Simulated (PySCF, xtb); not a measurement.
C3H5FOSi, SMILES C#C[Si@@H](CF)O.

GFN2-xTB run with xtb at its own geometry gives an orbital gap of 5.08 eV and a dipole moment of 3.38 D.

Geometry optimised at PBE-D3(BJ)/def2-SVP. The structure was generated by enumeration; whether it is a known compound was not checked. Other conformers were not sampled.

Question: What does B3LYP/def2-TZVP run with PySCF give? (The exact figures need the calculation; the answer reports its results.)

Answer: gap 6.93 eV (levels -7.96 and -1.02 eV), dipole 2.18 D.
